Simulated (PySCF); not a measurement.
CH2BF3O, SMILES OBC(F)(F)F. Atoms are numbered in the order given.

```xyz
8

B      0.7643     1.0345     0.0000
C      0.0466    -0.4083     0.0000
F      0.3665    -1.1284    -1.0809
F      0.3665    -1.1284     1.0809
F     -1.3009    -0.2743     0.0000
H      1.9632     1.1321     0.0000
O     -0.0011     2.1264     0.0000
H     -0.9457     1.9143     0.0000
```
Charge 0, spin multiplicity 1.

Geometry optimised at PBE0-D3(BJ)/def2-SVP. The structure was generated by enumeration, and PubChem lists no compound with its InChIKey, so it may never have been made. The values are those of a single conformer.

Computed with ωB97X/def2-TZVP (PySCF).

ESP charges are fitted to the potential on shells at 1.4 to 2.0 van der Waals radii. Atomic charges (e):

```csv
atom,meta-Löwdin,Mulliken,ESP fit,IAO,Löwdin
B1,0.23,0.07,0.37,0.28,-0.48
C2,0.68,0.47,0.27,0.68,-0.64
F3,-0.27,-0.17,-0.15,-0.28,0.21
F4,-0.27,-0.17,-0.15,-0.28,0.21
F5,-0.30,-0.21,-0.16,-0.30,0.18
H6,0.02,0.02,-0.06,0.01,0.07
O7,-0.45,-0.35,-0.53,-0.49,0.24
H8,0.36,0.35,0.41,0.38,0.22
```

Computed Mayer and Wiberg (Löwdin basis) orders of the bonds:
```tsv
bond	Mayer	Wiberg
B1–C2	0.97	1.05
C2–F3	1.10	1.76
C2–F4	1.10	1.76
C2–F5	1.05	1.69
B1–H6	0.99	0.89
B1–O7	1.45	2.14
O7–H8	0.85	0.91
```
